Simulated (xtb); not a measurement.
Species: C2H3NSi, SMILES `C#C[Si]N` (charge 0, multiplicity 1).

Task: Give a relaxed geometry from GFN2-xTB in xtb.

Result: This is not unique; one that fits is the end point of this relaxation (other conformers can exist; outside a Z-matrix the atoms follow the SMILES, hydrogens last).
Cartesian coordinates (Å) in one orientation:
```xyz
7

C      2.141     0.075     0.105
C      1.005    -0.221    -0.162
Si    -0.608    -0.911    -0.816
N     -1.651     0.028     0.172
H      3.117     0.363     0.379
H     -2.653    -0.043     0.130
H     -1.351     0.709     0.856
```
